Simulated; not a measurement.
Energy profile

The step: C₃H₁₁InO ([CH3][In]([CH3])([CH3])[OH2]) + H₂O → C₂H₉InO₂ ([CH3][In]([CH3])([OH])[OH2]) + CH₄; bonds formed: In1–O8, C2–H7; bonds broken: In1–C2, H7–O8 (atoms numbered as in the saddle structure below).

```csv
atom,x (Å),y (Å),z (Å)
In1,-0.4421,-0.0677,-0.1912
C2,1.7080,-0.7606,-1.1475
C3,-1.2464,1.4929,-1.4103
C4,-0.9738,-1.9133,0.7549
H5,0.0146,1.1288,2.1033
O6,-0.9587,1.0773,2.0952
H7,1.6508,0.1984,-0.0362
O8,1.4233,0.9274,0.8662
H9,1.0854,-1.0371,-2.0102
H10,2.5562,-0.2266,-1.5904
H11,2.0778,-1.6919,-0.7126
H12,-0.4854,1.8604,-2.1006
H13,-2.1045,1.1451,-1.9875
H14,-1.5708,2.3105,-0.7639
H15,-1.9829,-1.8716,1.1676
H16,-0.2651,-2.1154,1.5601
H17,-0.9212,-2.7370,0.0414
H18,-1.2063,0.4640,2.7920
H19,1.6410,1.8167,0.5696
```

Electronic energies by CCSD(T) at an estimated basis limit (MP2 extrapolated from triple and quadruple zeta, plus CCSD(T) − MP2 in triple zeta), on PBE0-D4/def2-TZVP structures; C$_{3}$H$_{13}$InO$_{2}$, closed shell; no counterpoise correction. Program: an electronic-structure code. Basis: def2-TZVPP and def2-QZVPP. Cores are frozen in the correlated methods. Filled d shells of the heavier atoms are correlated. Core potentials replace the inner electrons of the atoms past krypton. The def2 sets are not built for correlating such inner shells, so the correlated values are less sure here. Extrapolation: Hartree–Fock as exp(−7.88 √X), correlation as X^−2.97.

Problem. Give the profile in kcal/mol, counted from the separated reactants. (Judge from chemistry; the value comes from the calculation.)

Solution. Computed:
```csv
point,kcal/mol
"separated: C$_{3}$H$_{11}$InO (linked as [CH3][In]([CH3])([CH3])[OH2]; In1, C2, C3, C4, H5, O6, H9, H10, H11, H12, H13, H14, H15, H16, H17, H18; singlet) + H$_{2}$O (H7, O8, H19; singlet)",0.00
start structure,-10.74
saddle,11.92
end structure,-25.40
"separated: C$_{2}$H$_{9}$InO$_{2}$ (linked as [CH3][In]([CH3])([OH])[OH2]; In1, C3, C4, H5, O6, O8, H12, H13, H14, H15, H16, H17, H18, H19; singlet) + CH$_{4}$ (C2, H7, H9, H10, H11; singlet)",-22.84
```

The T1 diagnostic stays at or below 0.013.

For scale, one of the runs: CCSD(T)/def2-TZVPP, 387 basis functions, launched by `dft run in.yaml --threads 4 --pin off --events-out ev --progress --plain --max-ram 66560MiB --backend cuda --devices 0, --max-vram 37GiB`. Time: 41 s of wall clock on 4 CPU threads of an AMD EPYC 7R13 and a share of one NVIDIA H100; the host was shared. Peak host memory: 1.6 GiB.
